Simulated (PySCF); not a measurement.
C₂H₃O₂ (SMILES [CH2]OC=O), doublet, geometry from GFN2-xTB.

Input for PySCF:
```python
from pyscf import gto, scf, dft

mol = gto.M(
    atom='''
C    -1.38730835   -0.35068916   -0.27448655
O    -0.18346093   -0.82611593    0.05180795
C     0.85781086    0.00885997    0.19322336
O     0.82326193    1.20180409    0.05060414
H    -1.52464209    0.70461094   -0.42482510
H    -2.16340718   -1.08161582   -0.36761887
H     1.74662620   -0.57752527    0.46072643
''',
    basis='def2-sv(p)',
    spin=1,
    verbose=4,
)

mf = dft.UKS(mol)
mf.xc = 'r2scan'
mf.kernel()
```

### Question
What does this run give for the HOMO energy, nuclear repulsion energy, <S^2>, Mulliken (on the basis functions themselves) charges in atom order, number of basis functions, total energy?

### Answer

```yaml
HOMO energy: -5.07 eV
nuclear_repulsion_energy: 115.3044 Eh
"<S^2>": 0.756
Mulliken (on the basis functions themselves) charges in atom order: C1 -0.14, O2 -0.23, C3 0.19, O4 -0.25, H5 0.16, H6 0.15, H7 0.10
number_of_basis_functions: 62
total_energy: -228.0979 Eh
```

These values belong to the state on which the SCF converged, which isn't shown to be the lowest.
